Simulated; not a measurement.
All-electron atom: the europium ion Eu3+ in [Xe] 4f6. All-electron calculation, scalar-relativistic Kohn-Sham, SOGGA, spin-polarised, spherical densities, finite nucleus; open shells are filled with parallel spins first (spin-orbit coupling, left out, can overturn this in heavy ions); Fermi nuclear charge, rms radius 5.1115 fm. Program: a radial shooting solver on a logarithmic mesh with Libxc functionals.

Local quantities along the radius. ELF = 1/(1 + alpha^2) is the electron localisation function; alpha = (tau - tau_W)/tau_unif compares the Pauli kinetic energy density with that of the uniform gas (summed over spins). tau is taken from the large components.

```
   r/bohr * ELF (the largest magnitude, 0.999, reaches the edge; | marks zero)
 0.001636 |                                                      *
 0.001889 |                                                      *
 0.002182 |                                                      *
  0.00252 |                                                      *
  0.00291 |                                                      *
 0.003361 |                                                      *
 0.003913 |                                                      *
 0.004519 |                                                      *
 0.005219 |                                                      *
 0.006027 |                                                      *
  0.00696 |                                                      *
 0.008039 |                                                      *
 0.009284 |                                                     *
  0.01072 |                                                     *
  0.01238 |                                                    *
   0.0143 |                                                   *
  0.01651 |                                               *
  0.01907 |                                          *
  0.02203 |                                 *
  0.02544 |                        *
  0.02938 |                  *
  0.03393 |                 *
  0.03918 |                    *
  0.04525 |                           *
  0.05226 |                                  *
  0.06036 |                                       *
   0.0697 |                                        *
  0.08115 |                                     *
  0.09371 |                              *
   0.1082 |                     *
    0.125 |                  *
   0.1444 |                     *
   0.1667 |                              *
   0.1925 |                                      *
   0.2223 |                                        *
   0.2568 |                                    *
   0.2966 |                       *
   0.3425 |            *
   0.3955 |              *
   0.4568 |                            *
   0.5276 |                                      *
   0.6093 |                                       *
   0.7036 |                                  *
   0.8126 |                         *
   0.9385 |                 *
    1.084 |                  *
    1.252 |                          *
    1.446 |                                  *
    1.683 |                                     *
    1.944 |                                  *
    2.245 |                          *
    2.592 |              *
    2.994 |    *
    3.457 |*
    3.993 *
    4.611 *
    5.325 *
```

On this mesh the ELF has minima near r = 0.034, 0.12, 0.34, 0.94 bohr, which separate the shells, and maxima near 0.070 (0.74), 0.22 (0.75), 0.61 (0.73), 1.7 (0.69).

Time and hardware: the run behind this took 0.35 s of wall time on one thread (processor not recorded).
